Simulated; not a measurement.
All-electron atom: Fm4+ in [Rn] 5f10 (the NIST ground configuration). Method: Dirac Kohn-Sham, BLYP, spin-unpolarised, spherical densities, point nucleus; open shells fill j = l - 1/2 first; computed with a radial shooting solver on a logarithmic mesh with Libxc functionals.

Normalised radial functions P(r) = r R(r) (large component), r in bohr:

```
   r/bohr * 5d3/2, o 5d5/2 (the largest magnitude, 1.38, reaches the edge; | marks zero, & curves that meet)
 0.001398                             &
 0.002171                             &
 0.003344                             &
 0.005192                             &
 0.008062                             &
  0.01252                             o*
  0.01928                             |o*
  0.02994                             |  o*
  0.04648                             |      o*
  0.07218                             |          &
   0.1112                             |     *o
   0.1726                    * o      |
    0.268              o*             |
   0.4162                             |     o *
   0.6411                             |                         o*
   0.9954                             |                *o
    1.546                             |   &
      2.4                             &
    3.696                             &
```

5d3/2: eigenvalue -192.33 eV, 2 radial nodes at r = 0.136, 0.367 bohr, <r> = 0.725 bohr, 90 % of the charge inside 1.05 bohr. 5d5/2: eigenvalue -177.90 eV, 2 radial nodes at r = 0.142, 0.379 bohr, <r> = 0.753 bohr, 90 % of the charge inside 1.09 bohr.

Timing: the calculation behind this took 0.2 s of wall time on one thread (processor not recorded).
